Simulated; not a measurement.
Ideal-gas functions of `[F][SnH2][I]` at 500 K and 1 bar, from a frequency run at PBE0-D4/def2-TZVP.

Molar mass 266.63 g/mol, point group Cs (symmetry number 1), electronic degeneracy 1, moments of inertia 57.841, 515.164, 564.423 u Å². Harmonic wavenumbers (cm⁻¹, unscaled): 121, 216, 408, 503, 608, 644, 668, 1973, 1989.

Use S(trans) = R[1.5 ln M + 2.5 ln T − 1.1517]; rotational temperatures θ = 24.2544 K / I; S(rot) = R[ln(√π/σ · √(T³/θAθBθC)) + 1.5]; for each mode x = 1.438777 ν̃/T, S = R[x/(eˣ − 1) − ln(1 − e⁻ˣ)] and H = RT x/(eˣ − 1); 1 cm⁻¹ = 0.0119627 kJ/mol; R = 8.31446 J/(mol·K).

Task: By hand: the entropy, in J/(mol·K).

Result: Translation 189.3. Rotation: θ = 0.4193, 0.0471, 0.043 K, giving 124.1. Vibration, mode by mode: 17.13, 12.40, 7.44, 5.93, 4.65, 4.28, 4.05, 0.19, 0.18, in all 56.3. Electronic 0.0. Sum 369.7 J/(mol·K).

Task: By hand: H − E and G − E in kJ/mol, counted from the electronic energy.

Result: Zero-point energy ½ × 7130 × 0.0119627 = 42.6; thermal vibration 15.0; translation, rotation and pV give 4 RT = 16.6. H − E = 74.2 kJ/mol, and G − E = 74.2 − 500 × 369.7/1000 = -110.6 kJ/mol.

Vibration gives 15 % of the entropy, 17.1 J/(mol·K) of it from the mode under 150 cm⁻¹: soft modes count most, and the harmonic formula is weakest for them.

Wall-clock times of runs on this molecule (5 atoms): PBE0-D4/def2-TZVP relaxation, 18 s; PBE0-D4/def2-TZVP vibrational analysis, 79 s. They ran on 2 threads (processor not recorded). The program was a development build.
